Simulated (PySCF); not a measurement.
H3Sb, charge -1, doublet, at the geometry of the source list (a state made from the parent by changing its charge; the spin is typed, not shown lowest) (core potentials on Sb) (in this run its highest filled SCF level lies above zero, so its values depend strongly on the basis, on diffuse functions most of all); BHANDHLYP/def2-SVPD, TDA in PySCF.

This input is right and runs as meant.

PySCF was given this input:
```python
from pyscf import gto, scf, dft, tdscf

mol = gto.M(
    atom='''
Sb    0.00730000   -0.01090000    0.74510000
H    -0.88780000   -1.05330000   -0.24620000
H    -0.47700000    1.26950000   -0.23690000
H     1.35750000   -0.20530000   -0.26200000
''',
    basis='def2-svpd',
    ecp={'Sb': 'def2-svpd'},
    charge=-1,
    spin=1,
    verbose=4,
)

mf = dft.UKS(mol)
mf.xc = 'bhandhlyp'
mf.kernel()
td = mf.TDA()
td.nstates = 5
td.kernel()
td.analyze(verbose=3)
```

It converges to -241.88805 Eh.

Edit:
```diff
 td.nstates = 5
+td.analyze()
 td.kernel()
```

Problem. What does the program do after this edit?

Solution. td.analyze() was called ahead of td.kernel(). The run stops with an error: `TypeError: unsupported operand type(s) for *: 'NoneType' and 'float'`.

Edit:
```diff
 td = mf.TDA()
-td.nstates = 5
+td.nstate = 5
 td.kernel()
```

Problem. What does the program do after this edit?

Solution. td.nstate is no attribute, so the default of three states ran. The run ends without an error and gives excitation energies of 0.21, 0.26, 2.33 eV, where the correct input gives 0.21, 0.26, 2.33, 2.36, 2.37 eV.

Edit:
```diff
 ''',
-    basis='def2-svpd',
-    ecp={'Sb': 'def2-svpd'},
+    basis='sto-3g',
     charge=-1,
```

Problem. What happens when this is run?

Solution. A minimal basis was used for excited states. The run ends without an error and gives excitation energies of 0.18, 5.97, 7.28, 9.28, 9.58 eV, where the correct input gives 0.21, 0.26, 2.33, 2.36, 2.37 eV.
